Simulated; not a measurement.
`OC#[C][GeH3]` + H–F → `[F][GeH3]` + `C#CO`  (ligand exchange at a Ge–C bond)

Gas-phase electronic energies from the program, PBE0-D4/def2-TZVP geometries. CCSD(T)/CBS adds triple-zeta CCSD(T) − MP2 to the extrapolated MP2 energy (def2 sets, frozen cores). This one scheme is used for every species. Functionals use def2-TZVPP. B3LYP here is the variant with VWN-RPA as its local correlation; programs differ in this. For Ge outer-core shells are correlated without core-valence functions, which leaves a few kJ/mol of doubt a bond. Scalar relativity is left out up to krypton. One conformer a species, not always the lowest.

```
             level  ΔE (kJ/mol)  difference from CCSD(T)/CBS
           PBE0-D4        -26.9                         -2.2
          B3LYP-D4        -38.3                        -13.6
          BHLYP-D4        -38.8                        -14.1
          PBE-QIDH        -25.0                         -0.3
            revPBE        -34.4                         -9.7
              BLYP        -47.1                        -22.4
              PBE0        -29.8                         -5.1
             B3LYP        -43.6                        -18.9
           r2SCAN0        -32.3                         -7.6
RPA@PBE/def2-TZVPP        -25.9                         -1.2
       HF/def2-SVP        -48.7                        -24.0
      MP2/def2-SVP        -34.6                         -9.9
     HF/def2-TZVPP        -49.0                        -24.3
    MP2/def2-QZVPP        -21.4                          3.3
      HF/CBS(def2)        -52.3                        -27.6
     MP2/CBS(def2)        -20.5                          4.2
       CCSD(T)/CBS        -24.7                            0
```

Task: What do rigid-rotor, harmonic-oscillator terms from PBE0-D4/def2-TZVP frequencies (298.15 K, 1 bar) make of the CCSD(T)/CBS value? (Estimate.)

Result: Computed: ΔZPE = +2.8 kJ/mol, ΔH = -26.1 kJ/mol, ΔS = -15 J/(mol·K), ΔG = -21.6 kJ/mol. Modes under 50 cm⁻¹ make the entropy rough.

Largest T1 diagnostic among the species: 0.013.

At CCSD(T), def2-SVP lies −12.5 kJ/mol from the extrapolated value and def2-TZVPP +0.2 kJ/mol. In def2-TZVPP, CCSD(T) changes the Hartree–Fock value by +24.4 kJ/mol (the triples alone add +3.0 kJ/mol) and MP2 changes it by +28.7 kJ/mol.

CCSD(T)/CBS has its own doubt, a few kJ/mol and more with outer-core shells, so smaller differences from it don't rank the levels.

Wall-clock times of runs on species here (2 to 8 atoms): CCSD(T)/def2-SVP single point (4 runs), 0.15 to 6 s each on 2 to 4 threads; BHLYP-D4/def2-TZVPP single point (4 runs), 0.2 to 3.5 s each on 2 to 4 threads; B3LYP-D4/def2-TZVPP single point (4 runs), 0.25 to 4.5 s each on 2 to 4 threads; CCSD(T)/def2-TZVPP single point (4 runs), 0.25 s to 1.9 min each on 2 to 4 threads; MP2/def2-QZVPP single point (2 runs), 8.5 to 22 s each on 2 threads; PBE0-D4/def2-TZVP vibrational analysis (4 runs), 1.2 s to 2.1 min each on 2 to 4 threads. The processor was Arm Neoverse V2 (where recorded). Some hosts were shared, so the times are rough. The program was a development build.
